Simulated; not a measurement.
Consider the ligand exchange at the Si–C bond: `O[SiH]([GaH2])CF` + CH₃OH → `CO[SiH](O)[GaH2]` + `CF`.

Isolated molecules relaxed with PBE0-D4/def2-TZVP; ΔE leaves out vibrations. CBS: MP2 limit from def2 TZ/QZ plus the TZ coupled-cluster correction, frozen cores. This one scheme is used for every species. Functionals use def2-TZVPP. For Ga outer-core shells are correlated without core-valence functions, which leaves a few kJ/mol of doubt a bond. Scalar relativity is left out up to krypton. Each species was taken in one conformer, which may not be the lowest.

Question: Is it downhill or uphill in electronic energy at CCSD(T)/CBS, and by how much? (An estimate is asked.)

Answer: The calculation gave: Downhill: ΔE = -29.3 kcal/mol.

Question: What do these levels give: PBE-D4, revPBE-D4, r2SCAN-D4, r2SCAN0-D4, ωB97M-V, B2PLYP, BLYP, r2SCANh, BHLYP, CCSD(T)/def2-SVP, HF/def2-TZVPP, SCS-MP2/def2-QZVPP? (An estimate is asked.)

Answer: the program gave: PBE-D4 -26.1, revPBE-D4 -26.5, r2SCAN-D4 -28.1, r2SCAN0-D4 -29.1, ωB97M-V -28.1, B2PLYP -30.0, BLYP -28.5, r2SCANh -28.4, BHLYP -31.3, CCSD(T)/def2-SVP -26.7, HF/def2-TZVPP -34.1, SCS-MP2/def2-QZVPP -30.9 kcal/mol.

Question: What do rigid-rotor, harmonic-oscillator terms from PBE0-D4/def2-TZVP frequencies (298.15 K, 1 bar) make of the CCSD(T)/CBS value? (An estimate is asked.)

Answer: The calculation gave: ΔZPE = +0.4 kcal/mol, ΔH = -28.7 kcal/mol, ΔS = -1 J/(mol·K), ΔG = -28.6 kcal/mol. Modes under 50 cm⁻¹ make the entropy rough.

Largest T1 diagnostic among the species: 0.013.

In def2-TZVPP, CCSD(T) changes the Hartree–Fock value by +4.7 kcal/mol (the triples alone add +0.6 kcal/mol) and MP2 changes it by +3.8 kcal/mol. From r2SCAN to r2SCAN0 (25 % exact exchange), in def2-TZVPP and without D4, ΔE moves by −1.0 kcal/mol.

Wall times of runs on species here (5 to 12 atoms): revPBE-D4/def2-TZVPP single point (4 runs), 0.55 to 8.5 s each on 2 to 4 threads, plus one NVIDIA H100 GPU for one of the runs; PBE0-D4/def2-TZVP vibrational analysis (4 runs), 7.5 s to 3.4 min each on 2 to 4 threads, plus one NVIDIA H100 GPU for one of the runs. They ran on AMD EPYC 7R13 or Arm Neoverse V2 (where recorded). Some hosts and some GPUs were shared with other jobs. The program was a development build.
